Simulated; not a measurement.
MP2, SCS-MP2 and SOS-MP2 from spin components

System: H5Si2, charge +1, singlet, at a GFN2-xTB geometry (a state made from the parent by changing its charge). Level: MP2/def2-SV(P). Sums are taken with unrounded values, so a last digit can differ.

Here is a job for the program.
Input:
```yaml
crystal:
  periodic: [false, false, false]
  atoms:
    - {symbol: Si, position_ang: [1.20131060, -0.11544258, 0.00821553]}
    - {symbol: Si, position_ang: [-1.17143980, 0.11139830, -0.00823575]}
    - {symbol: H, position_ang: [2.21447834, 0.94473176, -0.05517017]}
    - {symbol: H, position_ang: [2.01320866, -1.33658143, 0.08765646]}
    - {symbol: H, position_ang: [-1.60817165, -0.39057176, 1.29783163]}
    - {symbol: H, position_ang: [-1.41311484, 1.54689571, -0.19378353]}
    - {symbol: H, position_ang: [-1.62459183, -0.70785428, -1.13625118]}
basis:
  gaussian:
    orbitals: def2-SV_P_.json
total_charge: 1
magnetization: {spin_polarized: false}
correlation: {method: mp2}
```
The basis file holds def2-SV(P) in the JSON format of the Basis Set Exchange.

It gave an SCF energy of -580.264433 Eh, a same-spin correlation energy of -0.019852 Eh and an opposite-spin one of -0.123250 Eh.

### Question
Work out the MP2, SCS-MP2 (6/5 and 1/3) and SOS-MP2 (1.3 and 0) correlation and total energies.

### Answer
MP2: -0.123250 + (-0.019852) = -0.143102 Eh, total -580.407534 Eh, as the program printed. SCS-MP2: 1.2 × (-0.123250) + (-0.019852)/3 = -0.154517 Eh, total -580.418950 Eh. SOS-MP2: 1.3 × (-0.123250) = -0.160225 Eh, total -580.424657 Eh. Opposite spins carry 86 % of the MP2 correlation; same-spin pairs are already kept apart by exchange.
